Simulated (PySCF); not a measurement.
C2H4, charge -1, doublet, at a GFN2-xTB geometry (a state made from the parent by changing its charge; the spin is typed, not shown lowest); M062X/6-31+G*, IEF-PCM(2-propanol) (PySCF).

Here is a job for PySCF.
```python
from pyscf import gto, scf, dft, solvent

mol = gto.Mole()
mol.atom = '''
    C    -0.68706421   -0.08481639    0.22511351
    C     0.68706421    0.08481639   -0.22511351
    H    -1.32408465    0.80871068    0.08997234
    H    -1.19518054   -0.97530412   -0.18876836
    H     1.32408465   -0.80871068   -0.08997234
    H     1.19518054    0.97530412    0.18876836
'''
mol.basis = '6-31+g*'
mol.charge = -1
mol.spin = 1
mol.verbose = 4
mol.build()

mf = dft.UKS(mol)
mf.xc = 'm062x'
mf = mf.PCM()
mf.with_solvent.method = 'IEF-PCM'
mf.with_solvent.eps = 19.264
mf.with_solvent.vdw_scale = 1.4
mf.kernel()
```

The log (banner, timings and long lists left out):

```
PySCF version 2.14.0

[INPUT] verbose = 4
[INPUT] num. atoms = 6
[INPUT] num. electrons = 17
[INPUT] charge = -1
[INPUT] spin (= nelec alpha-beta = 2S) = 1
[INPUT] symmetry False subgroup None
[INPUT] Mole.unit = angstrom
[INPUT] Symbol           X                Y                Z      unit          X                Y                Z       unit  Magmom
[INPUT]  1 C     -0.687064210000  -0.084816390000   0.225113510000 AA   -1.298363186891  -0.160279747974   0.425402880840 Bohr   0.0
[INPUT]  2 C      0.687064210000   0.084816390000  -0.225113510000 AA    1.298363186891   0.160279747974  -0.425402880840 Bohr   0.0
[INPUT]  3 H     -1.324084650000   0.808710680000   0.089972340000 AA   -2.502157354241   1.528241699211   0.170023081386 Bohr   0.0
[INPUT]  4 H     -1.195180540000  -0.975304120000  -0.188768360000 AA   -2.258563890010  -1.843057674960  -0.356720501383 Bohr   0.0
[INPUT]  5 H      1.324084650000  -0.808710680000  -0.089972340000 AA    2.502157354241  -1.528241699211  -0.170023081386 Bohr   0.0
[INPUT]  6 H      1.195180540000   0.975304120000   0.188768360000 AA    2.258563890010   1.843057674960   0.356720501383 Bohr   0.0

nuclear repulsion = 31.7937321957721
number of shells = 24
number of NR pGTOs = 78
number of NR cGTOs = 44
basis = 6-31+g*
ecp = {}

******** <class 'pyscf.solvent._attach_solvent.PCMUKS'> ********
method = PCMUKS
initial guess = minao
damping factor = 0
level_shift factor = 0
DIIS = <class 'pyscf.scf.diis.CDIIS'>
diis_start_cycle = 1
diis_space = 8
diis_damp = 0
SCF conv_tol = 1e-09
SCF conv_tol_grad = None
SCF max_cycles = 50
direct_scf = True
direct_scf_tol = 1e-13
number electrons alpha = 9  beta = 8
XC library pyscf.dft.libxc version 7.1.2
    S. Lehtola, C. Steigemann, M. J. T. Oliveira, and M. A. L. Marques,  SoftwareX 7, 1–5 (2018)
XC functionals = m062x
    Y. Zhao and D. G. Truhlar,  Theor. Chem. Acc. 120, 215 (2008)
    Y. Zhao and D. G. Truhlar,  Theor. Chem. Acc. 120, 215 (2008)
radial grids:
    Treutler-Ahlrichs [JCP 102, 346 (1995); DOI:10.1063/1.469408] (M4) radial grids

becke partition: Becke, JCP 88, 2547 (1988); DOI:10.1063/1.454033
pruning grids: <function nwchem_prune>
grids dens level: 3
symmetrized grids: False
atomic radii adjust function: <function treutler_atomic_radii_adjust>
small_rho_cutoff = 0
******** <class 'pyscf.solvent.pcm.PCM'> (In testing) ********

WARN: PCM is an experimental feature. It is still in testing.
Features and APIs may be changed in the future.

lebedev_order = 29 (302 grids per sphere)
eps = 19.264
frozen = False
Set gradient conv threshold to 3.16228e-05
tot grids = 67472
PCM E_diel = -3.83959632455842e-05
Solvent Energy = -3.83959632455842e-05
init E= -78.4043307586937

PCM E_diel = -0.0947091476694649
Solvent Energy = -0.0947091476694649
cycle= 1 E= -78.4964235646018  delta_E= -0.0921  |g|= 0.289  |ddm|= 1.53
PCM E_diel = -0.0834742429823552
Solvent Energy = -0.0834742429823552
cycle= 2 E= -78.4915179380547  delta_E= 0.00491  |g|= 0.33  |ddm|= 1.25
PCM E_diel = -0.089202008936323
Solvent Energy = -0.089202008936323
cycle= 3 E= -78.5564277278819  delta_E= -0.0649  |g|= 0.0111  |ddm|= 0.558
PCM E_diel = -0.0890888263197067
Solvent Energy = -0.0890888263197067
cycle= 4 E= -78.556732464369  delta_E= -0.000305  |g|= 0.00455  |ddm|= 0.148
PCM E_diel = -0.089149119584288
Solvent Energy = -0.089149119584288
cycle= 5 E= -78.5568218280185  delta_E= -8.94e-05  |g|= 0.00217  |ddm|= 0.0623
PCM E_diel = -0.0891887756049243
Solvent Energy = -0.0891887756049243
cycle= 6 E= -78.5568601021025  delta_E= -3.83e-05  |g|= 0.000713  |ddm|= 0.0544
PCM E_diel = -0.0891936632519933
Solvent Energy = -0.0891936632519933
cycle= 7 E= -78.5568647333732  delta_E= -4.63e-06  |g|= 0.00023  |ddm|= 0.022
PCM E_diel = -0.0891956968742413
Solvent Energy = -0.0891956968742413
cycle= 8 E= -78.5568649243526  delta_E= -1.91e-07  |g|= 3.77e-05  |ddm|= 0.00434
PCM E_diel = -0.0891953362599439
Solvent Energy = -0.0891953362599439
cycle= 9 E= -78.5568649270854  delta_E= -2.73e-09  |g|= 1.08e-05  |ddm|= 0.000251
PCM E_diel = -0.0891952238369001
Solvent Energy = -0.0891952238369001
cycle= 10 E= -78.5568649273574  delta_E= -2.72e-10  |g|= 2.75e-06  |ddm|= 0.000108
PCM E_diel = -0.089195243043047
Solvent Energy = -0.089195243043047
Extra cycle  E= -78.556864927369  delta_E= -1.16e-11  |g|= 1.71e-06  |ddm|= 1.82e-05
converged SCF energy = -78.556864927369  <S^2> = 0.75428257  2S+1 = 2.004278
```
